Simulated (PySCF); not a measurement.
Radial density of Lr²⁺ (lawrencium, charge +2)

M06-2X, [Rn] 5f14 7s1, 2S determinant. All numbers are calculated (PySCF 2.14, scalar relativity by spin-free X2C-1e, in cc-pwCVTZ-X2C).

```tsv
r (bohr)	4πr²ρ (e/bohr)	4πr²(ρα − ρβ)
0.0107	142.1	0.0003
0.0179	142.9	0.0018
0.0302	204.8	0.0067
0.0507	177.8	0.0001
0.0854	192.8	0.0120
0.144	155.3	0.0025
0.241	155.8	0.0154
0.406	66.08	0.0405
0.683	51.51	0.0255
1.15	20.96	0.0558
1.93	4.332	0.2080
3.25	0.5078	0.3858
5.47	0.02843	0.0282
9.20	4.061e-05	0.0000
```

Densities and radii are taken from the X2C orbitals without a picture-change correction, which distorts them close to the nucleus.

Spin-orbit coupling, which splits the p, d and f shells strongly at this Z, is absent.

The PySCF run behind this took 36 s of wall time on one thread of Intel Xeon Platinum 8488C. The host was shared with other jobs, which can slow a run. Work shared with other runs, such as the integrals, isn't counted.
